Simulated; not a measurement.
The gradient vanishes at this geometry of WH2F4 (point group C2).

```xyz
7

W     -0.0754     0.0000    -0.0301
H      0.0484     0.1822     1.6625
H      1.1788    -0.1822    -1.1733
F      0.9006     1.5951     0.0702
F     -1.5371     1.1587    -0.1477
F     -1.2172    -1.1587    -0.9503
F      0.7019    -1.5951     0.5686
```
Charge 0, spin multiplicity 1.

Question: A frequency calculation with PBE-D3(BJ)/def2-TZVP with def2 ECPs, restricted follows. What does it show?

Answer: Minimum. Vibrational wavenumbers (cm⁻¹): 92, 192, 214, 247, 332, 553, 620, 635, 677, 678, 913, 948 (the lowest ones). The finite-difference Hessian keeps the D3 coordination weights fixed. Another start of this set ends 26.10 kJ/mol lower at this level (six-coordinate with largest angles of 152° and 152°, trans F/F, F/F; that end against this one: sorted bond angles differing by up to 63°; C2v). Spin–orbit coupling is left out, which matters for heavy atoms.
